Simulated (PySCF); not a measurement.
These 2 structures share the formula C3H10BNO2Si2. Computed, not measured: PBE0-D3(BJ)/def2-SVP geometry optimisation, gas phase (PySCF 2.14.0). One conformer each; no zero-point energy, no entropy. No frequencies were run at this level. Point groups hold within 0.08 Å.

Question: Rank from lowest to highest electronic energy at this level (kcal/mol).
A. `[SiH3:1][N:2]([SiH3:3])[B@H-:4]1[O:5][CH:6]=[CH:7][CH:8]=[O+:9]1` with Si1–N2–B4–O5 -57°, N2–B4–O5–C6 90°, B4–O5–C6–C7 14°, C6–C7–C8–O9 -6°, N2–B4–O9–C8 -90°
B. `[SiH3:1][N:2]([SiH3:3])[C:4]1=[O+:5][BH2-:6][O:7][CH:8]=[CH:9]1` with C4–O5–B6–O7 39°, O5–B6–O7–C8 -37°, B6–O7–C8–C9 15°, N2–C4–C9–C8 166°

Answer: A (0.0), B (9.8).

As drawn, the lower has a B–N bond, which the higher lacks.

| SMILES | E (Eh) | E rel (kcal/mol) | dipole (D) | point group | A, B, C (MHz) |
| --- | --- | --- | --- | --- | --- |
| [SiH3]N([SiH3])[B@H-]1OC=CC=[O+]1 | -928.39708 | 0.0 | 4.43 | near Cs | 1978, 870.7, 787.6 |
| [SiH3]N([SiH3])C1=[O+][BH2-]OC=C1 | -928.38153 | 9.8 | 5.23 | C1 | 1933, 857.4, 609.8 |

How do the relative energies change in single points at PBE0/pcSseg-1 (no added dispersion term) on the same geometries?

```csv
SMILES,PBE0-D3(BJ)/def2-SVP (kcal/mol),PBE0/pcSseg-1 (kcal/mol),shift
[SiH3]N([SiH3])[B@H-]1OC=CC=[O+]1,0.0,0.0,0.0
[SiH3]N([SiH3])C1=[O+][BH2-]OC=C1,9.8,9.6,-0.2
```

Each column counts from its own lowest isomer. The order is unchanged; the largest shift is 0.2 kcal/mol.

Wall time of the runs with 19 atoms in the input: PBE0/pcSseg-1 NMR shielding (2 runs), 54 s to 2 min each; PBE0-D3(BJ)/def2-SVP geometry optimisation (2 runs), 6.5 to 7.4 min each. They ran on one thread of Arm Neoverse V1 or Intel Xeon at 2.5 GHz. The times give a sense of scale, and aren't a controlled comparison. The hosts were shared, so the times are rough.
